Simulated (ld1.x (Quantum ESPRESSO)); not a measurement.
Fm, TM: configuration errors across variants

ld1.x (Quantum ESPRESSO) 7.5 input, shortened:

```
&input
   title='Fm', zed=100., rel=1, dft='PBE', iswitch=3,
   config='[Rn] 5f11 6d0 7s0 7p0'
 /
 &inputp
   pseudotype=2, tm=.true., lloc=-1, rcloc=1.95,
   nlcc=.true., new_core_ps=.true.
 /
3
6S  1  0   2.00   0.00  1.45  1.45  0.0
6P  2  1   6.00   0.00  2.75  2.75  0.0
6D  3  2   0.00   0.00  2.65  2.65  0.0
 &test
   configts(1)='6s2 6p6 6d0 7s0 7p0'
 /
```

All-electron excitation energies from the reference (eV): (1) 6s2 6p6 6d1 7s2 7p0 -40.155; (2) 6s2 6p6 6d1 7s1 7p0 -32.552; (3) 6s2 6p6 6d1 7s0 7p0 -18.959; (4) 6s2 6p6 6d1 7s1 7p1 -36.216; (5) 6s2 6p5 6d1 7s2 7p0 -7.100; (6) 6s1 6p6 6d1 7s2 7p0 29.757; (7) 6s2 6p6 6d2 7s1 7p0 -36.851.

The default core radius of the base comes out at 1.14 bohr.

4 further variants failed, have other tests or another functional or relativity, and are left out.

Errors AE − PS in meV (a dash: test not solved or not reliable):

| change | (1) | (2) | (3) | (4) | (5) | (6) | (7) | bound ghosts |
| --- | --- | --- | --- | --- | --- | --- | --- | --- |
| base | -606 | -404 | -62 | -316 | -896 | -1048 | -416 | none |
| wave 6s (bound): rc 1.45 bohr becomes 6s (bound): rc 1.82 bohr | -460 | -310 | -62 | -235 | -627 | -842 | -345 | none |
| local potential all-electron potential smoothed inside 2.75 bohr (lloc = -1) | +61 | +67 | -66 | +31 | +679 | +817 | -101 | none |
| local potential all-electron potential smoothed inside 2.78 bohr (lloc = -1) | +61 | +67 | -66 | +31 | +679 | +817 | -101 | none |
| wave 6p (bound): rc 2.75 bohr becomes 6p (bound): rc 2.90 bohr | -604 | -403 | -62 | -310 | -899 | -1044 | -414 | none |
| core correction Bessel-smoothed model core inside 0.56 bohr | -606 | -404 | -62 | -316 | -896 | -1048 | -416 | none |

(1) Give the same row for: all radii but the core radius scaled by about 0.95 (s 1.38, p 2.60, d 2.52 bohr); local potential all-electron potential smoothed inside 1.84 bohr (lloc = -1).

Answers

(1) -432, -294, -63, -220, -595, -738, -334; bound ghosts: none.

Timing: 7 timed runs behind this took 2.7 to 3 s of wall time each (median 2.9 s), on one thread (processor not recorded).
